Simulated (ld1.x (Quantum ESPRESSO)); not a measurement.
# Cutoff test, Bk (Z = 97), RRKJ

* Element: Bk
* Generator: ld1.x (Quantum ESPRESSO) 7.5
* Type: norm-conserving RRKJ (Kleinman–Bylander form)
* Functional: PBEsol
* Relativity: scalar-relativistic
* Frozen core: [Xe] 4f14 5d10
* Valence charge: 19
* Reference configuration: 5f9 6s2 6p6 6d0 7s1.5 7p0.5
* Partial waves: 6s (bound): rc 1.35 bohr; 6d (bound, empty): rc 3.00 bohr; 5f (bound): rc 1.55 bohr; 6p (bound): rc 2.25 bohr
* Local potential: the p channel
* Core correction: none
* rho0: 0.02

Occupied shells without a wave of their own: 7p, 7s. They enter only through the test configuration that unscreens the potential.

The pseudo-atom Hamiltonian at the reference potential is diagonalised in spherical Bessel functions j_l(qr) that vanish at 20 bohr, with q² up to the cutoff. All-electron valence levels (Ry): 6s -4.0762, 7s -0.3329, 6d -0.1148, 5f -0.3312, 6p -1.8158, 7p -0.0951.

How do the lowest levels (Ry) of each channel move with the cutoff, and are there ghosts?

```csv
cutoff (Ry),s #1,s #2,s #3,d #1,f #1,f #2,p #1,p #2,p #3,Σ f·Δε (mRy)
8,-3.5169,-0.3708,-0.0268,-0.1078,0.0779,0.1904,-1.7810,-0.0938,0.0337,5026.7
15,-3.7226,-0.3743,-0.0278,-0.1147,0.0778,0.1900,-1.8037,-0.0973,0.0324,4471.4
25,-3.9408,-0.3792,-0.0280,-0.1148,0.0778,0.1898,-1.8150,-0.0978,0.0322,3959.8
40,-3.9639,-0.3799,-0.0281,-0.1148,0.0777,0.1883,-1.8155,-0.0979,0.0322,3908.6
60,-4.0307,-0.3806,-0.0281,-0.1148,-0.1949,0.0782,-1.8157,-0.0979,0.0322,1318.7
90,-4.0743,-0.3809,-0.0281,-0.1148,-0.3307,0.0781,-1.8158,-0.0979,0.0322,8.8
120,-4.0761,-0.3809,-0.0281,-0.1148,-0.3311,0.0781,-1.8158,-0.0979,0.0322,1.3
180,-4.0763,-0.3809,-0.0281,-0.1148,-0.3312,0.0781,-1.8158,-0.0979,0.0322,0.2
400,-4.0764,-0.3809,-0.0281,-0.1148,-0.3312,0.0781,-1.8158,-0.0979,0.0322,0.0
```

Result: no extra level below or beside the all-electron valence levels (s, d, f, p tested); 10 mRy is reached at 90 Ry and 1 mRy at 140 Ry.

The potential misses its own reference levels by up to 0.7 eV. 2 of 7 tests not solved or not reliable.

Timing: the calculation behind this needed 7.1 s of wall time on one thread (processor not recorded).
